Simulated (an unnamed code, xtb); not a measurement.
One start, two levels: SnCl4 (intended: SMILES [Cl][Sn]([Cl])([Cl])[Cl]), every atom displaced at random, sigma 0.20 A.

```xyz
5

Cl     0.4323    -2.2335     0.0183
Sn     0.0265     0.0329    -0.0998
Cl    -1.6720     0.5008     1.1479
Cl    -0.4182     0.5706    -2.1422
Cl     1.6314     1.1292     1.0757
```
Charge 0, spin multiplicity 1.

With GFN2-xTB (xtb) the first stationary point (minimum) lies 8.59 kcal/mol below the start; the intended bonds are there; point group Td.

**Question.** What does PBE0/def2-TZVP with def2 ECPs, restricted in the unnamed code give from the same start?

**Answer.** The same connectivity: the first stationary point (minimum) lies 10.6 kcal/mol below the start; the intended bonds are there; point group Td.
Distances (Å): Cl1–Sn2 2.289, Sn2–Cl3 2.289, Sn2–Cl4 2.289, Sn2–Cl5 2.289; angles (°): Cl1–Sn2–Cl3 109.5, Cl1–Sn2–Cl4 109.5, Cl1–Sn2–Cl5 109.5, Cl3–Sn2–Cl4 109.5, Cl3–Sn2–Cl5 109.5, Cl4–Sn2–Cl5 109.5.  Bonds are judged by distance (1.2 times the sum of covalent radii, 1.32 for bridging hydrogen, 1.5 where pieces are held stiffly; atoms across a flat four-ring of two O, N, S or halogen bridges, and doubly bridged s-block atoms, are not joined).
